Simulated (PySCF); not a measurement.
# How methods differ on the ionisation energy of Cf⁸²⁺

Cf⁸²⁺ [Ne] 3s2 3p4 (3P) → Cf⁸³⁺ [Ne] 3s2 3p3 (4S), as a difference of total energies. Calculation: PySCF 2.14, in an uncontracted even-tempered set (16 s from 30 bohr⁻², ratio 2.5; 13 p from 38 bohr⁻², ratio 2.5; 4 d from 150 bohr⁻², ratio 2.7; 4 f from 230 bohr⁻², ratio 2.7); scalar relativity by spin-free X2C-1e. Correlated levels: outer shells: 1s2 frozen; virtual orbitals above 40 to 60 times the deepest correlated orbital energy dropped. The calculations carry no spin-orbit coupling.

```json
{"method": "UHF", "ionisation energy (eV)": "12047.2"}
{"method": "MP2 (outer shells)", "ionisation energy (eV)": "12048.6"}
{"method": "SCS-MP2 (outer shells)", "ionisation energy (eV)": "12048.7"}
{"method": "CCSD (outer shells)", "ionisation energy (eV)": "12048.6"}
{"method": "CCSD(T) (outer shells)", "ionisation energy (eV)": "12048.6"}
```

Spin-orbit coupling is strong in these open shells (close to jj coupling). The scalar numbers leave it out and a first-order estimate fails, so it can dominate the gap to the real levels.

The ground level that NIST lists for one species does not belong to the high-spin term computed here, so part of any gap is the choice of state.

Breit and QED terms and the two-electron picture change are absent.

For comparison: 11650 ± 170 eV (theoretical estimate listed by NIST; NIST Atomic Spectra Database, ionization energies).
